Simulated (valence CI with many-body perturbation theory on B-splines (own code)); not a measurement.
# No¹⁹⁺: calculated level list

Computed by configuration interaction combined with many-body perturbation theory (CI+MBPT): five valence electrons over a frozen Dirac-Fock core [Xe] 4f14 5d10, radial functions for each j: 7 s, 7 p, 7 d, 7 f, 4 g, 2 h, with the one-electron correlation potential Σ1, the two-electron term Σ2, the three-electron term Σ3, Breit, model QED; selected CI, second order for the rest, scaled by the run's own slope (own B-spline code, finite nucleus).

No measured levels were compared; by estimate terms of the open shell hold to a few per cent of their energy, and close levels can change places; configurations with another count of f electrons can be misplaced by thousands of cm⁻¹. Among the levels kept, up to 1200 cm⁻¹ of a level comes from second order outside the variational space, and about a tenth of that is noise between levels of different J, which matters for small intervals.

Levels 181 to 219 of 219, with energies above the lowest level, (5f5/2^3 6s^2) J=9/2. "Leading %" is the weight of the configuration and term that name the level; weights of strongly mixed levels are sums over their largest components and can fall short. In the jj column 3d3/2^4 stands for four electrons in 3d with j = 3/2. Lifetimes count E1, E2, E3, M1 and M2 decay at the calculated energies, and are blank where another channel may lead or the interval is too uncertain; long ones can be off by a factor of two.

```csv
No.,Configuration,Term,J,E (cm⁻¹),Leading %,g,Lifetime,Leading jj
181,5f³6s6p,⁶P,3/2,281050,22,1.386,970 ps,5f5/2^2 5f7/2 6s 6p1/2 (38 %)
182,5f⁴6s,⁴F,7/2,281520,31,1.149,24.4 ns,5f5/2 5f7/2^3 6s (64 %)
183,5f⁴6s,⁴H,13/2,281580,30,1.095,5.32 ns,5f5/2 5f7/2^3 6s (50 %)
184,5f⁴6s,⁴D,3/2,282180,35,1.045,17.0 ns,5f5/2^2 5f7/2^2 6s (71 %)
185,5f⁴6s,²M,19/2,282980,31,1.056,1.03 μs,5f5/2 5f7/2^3 6s (58 %)
186,5f³6s6p,⁶F,1/2,283110,17,0.885,525 ps,5f5/2^3 6s 6p1/2 (40 %)
187,5f⁴6s,²D,5/2,283510,32,1.185,3.21 ns,5f5/2^2 5f7/2^2 6s (37 %)
188,5f⁴6s,⁴G,9/2,283810,35,1.111,23.3 ns,5f5/2 5f7/2^3 6s (52 %)
189,5f⁴6s,⁴D,5/2,284650,28,1.073,12.3 ns,5f5/2^2 5f7/2^2 6s (68 %)
190,5f⁴6s,²D,3/2,284720,17,1.124,843 ps,5f5/2 5f7/2^3 6s (53 %)
191,5f³6s6p,⁶H,7/2,284900,19,0.969,1.66 ns,5f5/2^2 5f7/2 6s 6p1/2 (65 %)
192,5f⁴6s,⁴G,11/2,285080,50,1.172,13.3 ns,5f5/2^2 5f7/2^2 6s (52 %)
193,5f⁴6s,²P,1/2,285280,58,0.471,3.96 ns,5f5/2 5f7/2^3 6s (67 %)
194,5f³6s6p,⁶F,3/2,286200,13,1.262,805 ps,5f5/2^2 5f7/2 6s 6p1/2 (49 %)
195,5f⁴6s,²I,11/2,286250,23,1.080,29.0 ns,5f5/2 5f7/2^3 6s (44 %)
196,5f³6s6p,⁶P,5/2,287290,7,1.241,532 ps,5f5/2^2 5f7/2 6s 6p1/2 (35 %)
197,5f⁴6s,²G,9/2,287340,32,1.112,9.54 ns,5f5/2^2 5f7/2^2 6s (48 %)
198,5f⁴6s,⁴F,7/2,287740,15,1.142,1.59 ns,5f5/2^2 5f7/2^2 6s (38 %)
199,5f⁴6s,²L,15/2,288330,45,1.033,31.7 ns,5f5/2^2 5f7/2^2 6s (87 %)
200,5f⁴6s,²G,7/2,288450,32,1.062,10.7 ns,5f5/2 5f7/2^3 6s (50 %)
201,5f⁴6s,²I,13/2,288630,29,1.108,8.00 ns,5f5/2^2 5f7/2^2 6s (64 %)
202,5f⁴6s,⁴F,3/2,289510,29,0.998,2.33 ns,5f5/2 5f7/2^3 6s (72 %)
203,5f³6s6p,⁶G,7/2,289830,11,1.077,1.07 ns,5f5/2^2 5f7/2^2 6s (24 %)
204,5f⁴6s,⁴D,5/2,290520,27,1.145,3.49 ns,5f5/2^2 5f7/2^2 6s (58 %)
205,5f⁴6s,⁴F,9/2,290750,36,1.164,4.59 ns,5f5/2^2 5f7/2^2 6s (40 %)
206,5f⁴6s,²I,13/2,291120,28,1.054,3.24 ns,5f5/2^2 5f7/2^2 6s (46 %)
207,5f⁴6s,⁴F,5/2,291130,24,1.192,3.04 ns,5f5/2 5f7/2^3 6s (59 %)
208,5f⁴6s,²L,17/2,291320,52,1.063,58.9 ns,5f5/2 5f7/2^3 6s (77 %)
209,5f⁴6s,⁴H,11/2,291360,14,1.030,542 ps,5f5/2^2 5f7/2 6s 6p1/2 (39 %)
210,5f⁴6s,²H,11/2,292870,32,1.068,2.22 ns,5f5/2 5f7/2^3 6s (61 %)
211,5f³6s6p,⁶I,15/2,293000,15,1.095,1.06 ns,5f5/2^2 5f7/2 6s 6p1/2 (57 %)
212,5f⁴6s,²K,15/2,293070,50,1.098,11.4 ns,5f5/2 5f7/2^3 6s (81 %)
213,5f³6s6p,⁶G,3/2,293280,16,0.746,597 ps,5f5/2^3 6s 6p1/2 (37 %)
214,5f⁴6s,²H,9/2,293650,28,1.098,11.4 ns,5f5/2 5f7/2^3 6s (68 %)
215,5f⁴6s,²F,7/2,294310,23,1.006,4.10 ns,5f5/2 5f7/2^3 6s (44 %)
216,5f⁴6s,²H,9/2,294940,26,1.037,5.21 ns,5f5/2^2 5f7/2^2 6s (40 %)
217,5f⁴6s,²F,5/2,295500,22,1.087,2.87 ns,5f5/2 5f7/2^3 6s (34 %)
218,5f⁴6s,⁴D,3/2,295540,24,1.066,1.10 ns,5f5/2^2 5f7/2^2 6s (40 %)
219,5f⁴6s,⁴H,13/2,296120,22,1.099,773 ps,5f5/2^2 5f7/2 6s 6p1/2 (50 %)
```

Where two levels of one J and parity lie close, their mixing, g and order are uncertain.

Run time: the run behind this needed 29 min (wall time) on one thread of Intel Xeon at 2.3 GHz. The host was shared with other jobs, which can slow a run.
